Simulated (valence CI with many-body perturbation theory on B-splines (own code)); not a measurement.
Forbidden lines of Hs36+

Computed by configuration interaction combined with many-body perturbation theory (CI+MBPT): four valence electrons over a frozen Dirac-Fock core [Xe] 4f14, a basis of 9 s, 9 p, 10 d, 8 f, 5 g, 3 h, 1 i functions for each j, with the one-electron correlation potential Σ1, the two-electron term Σ2, the three-electron term Σ3, Breit, model QED; selected CI, second order for the rest (own B-spline code, finite nucleus).

No measured spectrum was set against this ion. As an estimate, large intervals hold to a few tenths of a per cent, small ones and those within an open d or f shell to about a per cent. The list stops below the first excitations out of the core. Only levels of the ground parity were solved; by the run's estimate the other parity begins above the list, which can be wrong where configurations are misplaced.

Lines 1 to 50 of 100 in falling wavelength, among levels below 120.53 eV, chosen from the decays that carry over 1 % of a level's rate. Wavelengths and rates use the calculated energies. Electric multipoles are in the length gauge, E1 and E2 with the static RPA response of the core. Weak lines are less certain than strong ones. Lines between different terms over intervals too small for the method are left out, as are lines whose strength nearly cancels. The highest levels of a list are the least certain. Branching is blank where the lifetime is uncertain.

Levels are named by their leading jj configuration (3d3/2^4 stands for four electrons in 3d with j = 3/2), which in mixed levels can hold well under half, so a name can repeat and another be missing. Letters in brackets count levels of one name in rising energy.

| λ vac (Å) | Upper | Lower | Type | A (s⁻¹) | Branch % |
| --- | --- | --- | --- | --- | --- |
| 13710 | (5d3/2^3 5d5/2) J=3 | (5d3/2^3 5d5/2) J=2 | M1 | 3.73e+00 | 16.8 |
| 10450 | (5d3/2^2 5d5/2^2) J=6 | (5d3/2^2 5d5/2^2) J=5 | M1 | 5.78e+00 | 2.4 |
| 7262 | (5d3/2^3 5d5/2) J=3 | (5d3/2^3 5d5/2) J=4 | M1 | 1.84e+01 | 83.0 |
| 2601 | (5d3/2^3 5d5/2) J=2 | (5d3/2^3 5d5/2) J=1 | M1 | 6.50e+02 | 36.9 |
| 2383 | (5d3/2^2 5d5/2^2) J=2 [d] | (5d3/2^2 5d5/2^2) J=2 [c] | M1 | 5.63e+02 | 2.8 |
| 1384 | (5d3/2^2 5d5/2^2) J=2 [d] | (5d3/2^2 5d5/2^2) J=2 [b] | M1 | 3.17e+02 | 1.6 |
| 929.2 | (5d3/2^2 5d5/2^2) J=2 [d] | (5d3/2^2 5d5/2^2) J=3 [a] | M1 | 6.41e+02 | 3.2 |
| 788.3 | (5d3/2^2 5d5/2^2) J=0 [b] | (5d3/2^2 5d5/2^2) J=1 | M1 | 8.79e+03 | 10.0 |
| 568.3 | (5d3/2 5d5/2^3) J=4 [a] | (5d3/2^2 5d5/2^2) J=4 [c] | M1 | 7.25e+03 | 1.2 |
| 562.4 | (5d3/2 5d5/2^3) J=3 [a] | (5d3/2^2 5d5/2^2) J=4 [c] | M1 | 1.03e+04 | 1.5 |
| 557.3 | (5d3/2 5d5/2^3) J=1 [b] | (5d3/2^2 5d5/2^2) J=0 [b] | M1 | 3.70e+04 | 7.9 |
| 547.9 | (5d3/2 5d5/2^3) J=2 [a] | (5d3/2^2 5d5/2^2) J=2 [d] | M1 | 8.29e+03 | 1.6 |
| 532.0 | (5d3/2 5d5/2^3) J=3 [b] | (5d3/2^2 5d5/2^2) J=2 [d] | M1 | 1.37e+04 | 3.5 |
| 528.3 | (5d3/2 5d5/2^3) J=3 [a] | (5d3/2^2 5d5/2^2) J=2 [c] | M1 | 8.86e+03 | 1.3 |
| 479.4 | (5d3/2^2 5d5/2^2) J=2 [a] | (5d3/2^3 5d5/2) J=3 | M1 | 8.95e+03 | 1.8 |
| 463.2 | (5d3/2^2 5d5/2^2) J=2 [a] | (5d3/2^3 5d5/2) J=2 | M1 | 7.90e+04 | 15.8 |
| 457.8 | (5d3/2 5d5/2^3) J=3 [b] | (5d3/2^2 5d5/2^2) J=4 [c] | M1 | 4.42e+03 | 1.1 |
| 456.9 | (5d3/2^2 5d5/2^2) J=4 [a] | (5d3/2^3 5d5/2) J=3 | M1 | 3.12e+04 | 10.3 |
| 455.4 | (5d3/2 5d5/2^3) J=3 [a] | (5d3/2^2 5d5/2^2) J=2 [b] | M1 | 1.17e+04 | 1.7 |
| 453.9 | (5d3/2 5d5/2^3) J=1 [b] | (5d3/2^2 5d5/2^2) J=2 [d] | M1 | 8.72e+04 | 18.7 |
| 451.7 | (5d3/2^2 5d5/2^2) J=3 [a] | (5d3/2^3 5d5/2) J=3 | M1 | 1.74e+05 | 58.1 |
| 450.8 | (5d3/2 5d5/2^3) J=3 [a] | (5d3/2^2 5d5/2^2) J=4 [b] | M1 | 2.55e+04 | 3.8 |
| 450.0 | (5d3/2 5d5/2^3) J=3 [c] | (5d3/2^2 5d5/2^2) J=2 [d] | M1 | 3.22e+04 | 9.5 |
| 445.5 | (5d3/2 5d5/2^3) J=4 [a] | (5d3/2^2 5d5/2^2) J=3 [b] | M1 | 7.98e+03 | 1.3 |
| 445.5 | (5d3/2 5d5/2^3) J=2 [a] | (5d3/2^2 5d5/2^2) J=2 [c] | M1 | 1.88e+04 | 3.6 |
| 437.3 | (5d3/2^2 5d5/2^2) J=3 [a] | (5d3/2^3 5d5/2) J=2 | M1 | 1.23e+05 | 41.1 |
| 434.9 | (5d3/2 5d5/2^3) J=3 [b] | (5d3/2^2 5d5/2^2) J=2 [c] | M1 | 7.41e+03 | 1.9 |
| 432.7 | (5d3/2 5d5/2^3) J=2 [b] | (5d3/2^2 5d5/2^2) J=2 [d] | M1 | 1.47e+04 | 4.4 |
| 431.9 | (5d3/2 5d5/2^3) J=1 [a] | (5d3/2^2 5d5/2^2) J=2 [b] | M1 | 2.35e+04 | 2.9 |
| 429.8 | (5d3/2^2 5d5/2^2) J=4 [a] | (5d3/2^3 5d5/2) J=4 | M1 | 2.70e+05 | 89.5 |
| 429.0 | (5d3/2^3 5d5/2) J=1 | (5d3/2^4) J=0 | M1 | 2.99e+05 | 100.0 |
| 416.6 | (5d3/2 5d5/2^3) J=5 | (5d3/2^2 5d5/2^2) J=4 [b] | M1 | 1.26e+05 | 37.3 |
| 413.9 | (5d3/2 5d5/2^3) J=4 [a] | (5d3/2^2 5d5/2^2) J=5 | M1 | 2.62e+04 | 4.3 |
| 407.8 | (5d3/2 5d5/2^3) J=1 [a] | (5d3/2^2 5d5/2^2) J=1 | M1 | 1.58e+05 | 19.4 |
| 405.4 | (5d3/2^2 5d5/2^2) J=5 | (5d3/2^3 5d5/2) J=4 | M1 | 1.47e+05 | 99.8 |
| 400.0 | (5d3/2^2 5d5/2^2) J=3 [b] | (5d3/2^3 5d5/2) J=3 | M1 | 4.30e+04 | 22.6 |
| 399.5 | (5d3/2^2 5d5/2^2) J=1 | (5d3/2^3 5d5/2) J=2 | M1 | 2.72e+05 | 99.0 |
| 396.7 | (5d3/2 5d5/2^3) J=5 | (5d3/2^2 5d5/2^2) J=6 | M1 | 6.40e+04 | 18.9 |
| 395.7 | (5d3/2 5d5/2^3) J=3 [c] | (5d3/2^2 5d5/2^2) J=4 [c] | M1 | 1.55e+05 | 45.9 |
| 395.1 | (5d3/2 5d5/2^3) J=4 [a] | (5d3/2^2 5d5/2^2) J=3 [a] | M1 | 1.41e+05 | 23.2 |
| 393.2 | (5d3/2^2 5d5/2^2) J=2 [a] | (5d3/2^3 5d5/2) J=1 | M1 | 4.13e+05 | 82.3 |
| 393.0 | (5d3/2^2 5d5/2^2) J=4 [b] | (5d3/2^3 5d5/2) J=3 | M1 | 5.89e+04 |  |
| 392.5 | (5d3/2 5d5/2^3) J=2 [a] | (5d3/2^2 5d5/2^2) J=2 [b] | M1 | 1.39e+05 | 27.0 |
| 392.3 | (5d3/2 5d5/2^3) J=3 [a] | (5d3/2^2 5d5/2^2) J=3 [a] | M1 | 2.28e+05 | 33.8 |
| 392.3 | (5d3/2 5d5/2^3) J=6 | (5d3/2^2 5d5/2^2) J=6 | M1 | 1.28e+05 | 45.6 |
| 391.6 | (5d3/2^2 5d5/2^2) J=0 [a] | (5d3/2^3 5d5/2) J=1 | M1 | 6.71e+05 | 100.0 |
| 391.4 | (5d3/2 5d5/2^3) J=4 [b] | (5d3/2^2 5d5/2^2) J=4 [c] | M1 | 9.66e+04 | 27.3 |
| 391.3 | (5d3/2 5d5/2^3) J=4 [a] | (5d3/2^2 5d5/2^2) J=4 [a] | M1 | 4.21e+05 | 69.6 |
| 390.3 | (5d3/2^2 5d5/2^2) J=6 | (5d3/2^3 5d5/2) J=4 | E2 | 2.40e+02 | 97.7 |
| 389.5 | (5d3/2^2 5d5/2^2) J=2 [b] | (5d3/2^3 5d5/2) J=3 | M1 | 1.88e+03 | 2.0 |

Run time: the calculation behind this needed 2.5 min (wall time) on one thread of Arm Neoverse V1. The host was shared with other jobs.
